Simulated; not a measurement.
Results of a calculation; reference values are marked as such.
All-electron atom: the radium ion Ra3+ in [Hg] 6p4 7d1 (not the ground configuration). Level of theory: scalar-relativistic Kohn-Sham, SCAN, spin-polarised, spherical densities, finite nucleus; open shells are filled with parallel spins first (spin-orbit coupling, left out, can overturn this in heavy ions); meta-GGA in the generalised Kohn-Sham scheme; Fermi nuclear charge, rms radius 5.7211 fm (a radial shooting solver on a logarithmic mesh with Libxc functionals).

Normalised radial functions P(r) = r R(r), r in bohr:

```
   r/bohr * 6p up (the largest magnitude, 0.816, reaches the edge; | marks zero)
 0.002122                             *
 0.003458                             *
 0.005632                             |*
 0.009249                             | *
  0.01507                             |  *
  0.02455                             |    *
  0.04031                             |   *
  0.06566                            *|
    0.107                      *      |
   0.1757                            *|
   0.2862                             |         *
   0.4662                        *    |
   0.7655                *            |
    1.247                             |                *
    2.032                             |                          *
    3.336                             |       *
    5.435                             *
    8.853                             *
    14.54                             *
```

6p up: eigenvalue -46.007 eV, 4 radial nodes at r = 0.0631, 0.180, 0.419, 0.976 bohr, <r> = 1.93 bohr, 90 % of the charge inside 2.74 bohr.

The run behind this took 0.38 s (wall time) on one thread (processor not recorded).
